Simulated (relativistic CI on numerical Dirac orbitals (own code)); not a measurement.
## What each ingredient does to the levels of Db80+

Base calculation: Dirac-Coulomb-Breit CI, separate exchange-only KLI orbitals for each configuration, model QED, unscaled Slater integrals.

Configuration list (outside the closed core [Ne]): 3s2 3p6 3d7, 3s2 3p5 3d8, 3s2 3p4 3d9, 3s 3p6 3d8, 3p6 3d9, 3s 3p5 3d9, 3s2 3p6 3d6 4s, 3s2 3p6 3d6 4p, 3s2 3p4 3d8 4s, 3s2 3p6 3d6 4d, 3s2 3p5 3d7 4s, 3s2 3p6 3d6 4f, 3s2 3p4 3d8 4p, 3s2 3p6 3d5 4s2, 3s2 3p5 3d7 4p, 3s2 3p6 3d6 5s. Levels of other configurations are missing.

Variants: (1) configuration mixing switched off. Shifts of the energy above 3s2 3p6 3d7 4F_9/2, in eV, for the lowest level and the first level of each name with at least 55 % of one term (blank where a level changes its place among those of its configuration and J or its character, or is not in the variant):

```csv
Level,Base,Δ(1)
3s2 3p6 3d7 4F_9/2,0.00,0.00
3s2 3p6 3d7 4F_7/2,356.71,-0.23
3s2 3p6 3d7 2H_11/2,376.72,-0.55
3s2 3p6 3d7 2F_7/2,391.47,+0.31
3s2 3p6 3d7 2F_5/2,397.16,+0.52
3s2 3p6 3d7 2D_3/2,428.66,+1.80
3s2 3p6 3d7 4F_5/2,723.39,-0.10
3s2 3p5 3d8 4G°_11/2,908.61,-0.54
3s2 3p5 3d8 4F°_9/2,937.80,+0.12
3s2 3p5 3d8 2P°_1/2,959.02,+0.31
3s2 3p5 3d8 2P°_3/2,983.54,+0.73
3s2 3p5 3d8 4G°_9/2,1276.36,-0.40
3s2 3p5 3d8 2H°_11/2,1305.75,-0.41
3s2 3p5 3d8 2G°_9/2,1338.73,+0.13
3s2 3p5 3d8 2F°_5/2,1359.93,+1.20
3s2 3p5 3d8 4D°_1/2,1678.84,+0.74
3s2 3p4 3d9 4F_9/2,1876.52,-1.25
3s2 3p4 3d9 2P_1/2,1893.53,-0.65
3s2 3p4 3d9 2D_5/2,1922.97,-1.12
3s2 3p4 3d9 4P_1/2,2272.01,-1.07
3s2 3p4 3d9 2D_3/2,2305.28,-2.29
```

At this charge energies of transitions that change n are usually good to better than 1 %, and those within a shell (Δn = 0) to a few per cent.

Ionisation energy from the two ground configurations alone: base 11036 eV. The NIST ASD value (theoretical) is 11040 eV.

LS names give the leading component of a level, which can be under half, so a name can repeat, a term be missing and a line seem to break the LS rules.

Cost: of two timed runs behind this, the shorter took 0.99 s of wall time and the longer 1.1 s, on one thread (processor not recorded).
